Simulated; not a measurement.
Results of a calculation; reference values are marked as such.
Ar, 18 electrons, occupied as [Ne] 3s1 3p6 3d1 (not the ground configuration). Level of theory: Dirac Kohn-Sham, revPBE, spin-unpolarised, spherical densities, point nucleus; open shells fill j = l - 1/2 first (a radial shooting solver on a logarithmic mesh with Libxc functionals).

Unscreened Slater integrals over Kohn-Sham orbitals (hartree). Large and small components are both included. Empty in this configuration: 4s1/2.

| integral | value |
|---|---|
| F0(3d3/2,3d3/2) | 0.11884 |
| F2(3d3/2,3d3/2) | 0.047064 |
| F0(3d3/2,3p3/2) | 0.18974 |
| F2(3d3/2,3p3/2) | 0.045121 |
| G1(3d3/2,3p3/2) | 0.047033 |
| G3(3d3/2,3p3/2) | 0.026912 |
| F0(3d3/2,3p1/2) | 0.18987 |
| G1(3d3/2,3p1/2) | 0.046874 |
| F0(3d3/2,3s1/2) | 0.19276 |
| G2(3d3/2,3s1/2) | 0.030767 |
| F0(3d3/2,4s1/2) | 0.13951 |
| G2(3d3/2,4s1/2) | 0.048597 |
| F0(3p3/2,3p3/2) | 0.58273 |
| F2(3p3/2,3p3/2) | 0.29167 |
| F0(3p3/2,3p1/2) | 0.58422 |
| G2(3p3/2,3p1/2) | 0.29236 |
| F0(3p3/2,3s1/2) | 0.61794 |
| G1(3p3/2,3s1/2) | 0.40803 |
| F0(3p3/2,4s1/2) | 0.22757 |
| G1(3p3/2,4s1/2) | 0.013346 |
| F0(3p1/2,3p1/2) | 0.58573 |
| F0(3p1/2,3s1/2) | 0.61972 |
| G1(3p1/2,3s1/2) | 0.40964 |
| F0(3p1/2,4s1/2) | 0.22766 |
| G1(3p1/2,4s1/2) | 0.013210 |
| F0(3s1/2,3s1/2) | 0.65992 |
| F0(3s1/2,4s1/2) | 0.22963 |
| G0(3s1/2,4s1/2) | 0.0083588 |
| F0(4s1/2,4s1/2) | 0.17335 |

Cost: the calculation behind this took 0.18 s on one thread (processor not recorded).
